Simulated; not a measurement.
Computed with an electronic-structure code on PBE0-D4/def2-TZVP structures; ΔE is electronic, products minus reactants. CCSD(T)/CBS is the MP2 limit (def2-TZVPP, def2-QZVPP) plus CCSD(T) − MP2 in def2-TZVPP, frozen cores. Functionals use def2-TZVPP. HSE06 is defined as in plane-wave codes. For Ga outer-core shells are correlated without core-valence functions, which leaves a few kJ/mol of doubt a bond. Scalar relativity is left out up to krypton. Each species was taken in one conformer, which may not be the lowest. Close contacts that the SMILES don't draw, and that count in the energies: Ga···O 2.20 Å in `O[Si](O)(O)[O][GaH2]`.

`O[Si](O)(O)O[SiH2]F` + `O[CH2][GaH2]` → `OC[SiH2]F` + `O[Si](O)(O)[O][GaH2]`  (redistribution)

```json
{"species": "`O[Si](O)(O)O[SiH2]F`", "HSE06-D4 energy (Eh)": "-982.59515"}
{"species": "`O[CH2][GaH2]`", "HSE06-D4 energy (Eh)": "-2040.80807"}
{"species": "`OC[SiH2]F`", "HSE06-D4 energy (Eh)": "-505.46446"}
{"species": "`O[Si](O)(O)[O][GaH2]`", "HSE06-D4 energy (Eh)": "-2517.93541"}
```

(1) Work out ΔE.

Largest T1 diagnostic among the species: 0.013.

Answers

(1) ΔE = (-505.46446) + (-2517.93541) − (-982.59515) − (-2040.80807) = 0.00335 Eh = +2.1 kcal/mol. CCSD(T)/CBS gives +3.4 kcal/mol.

From r2SCAN to r2SCAN0 (25 % exact exchange), in def2-TZVPP and without D4, ΔE moves by +1.3 kcal/mol. At CCSD(T), def2-SVP lies −6.3 kcal/mol from the extrapolated value and def2-TZVPP −1.1 kcal/mol.

Wall-clock times of runs on species here: PBE0-D4/def2-TZVP vibrational analysis (3 runs), 64 s to 2.8 min each. They ran on 2 threads of various AMD EPYC, Arm Neoverse and Intel Xeon processors, plus one NVIDIA H100 GPU for one of the runs. Shared hosts and GPUs; development build.
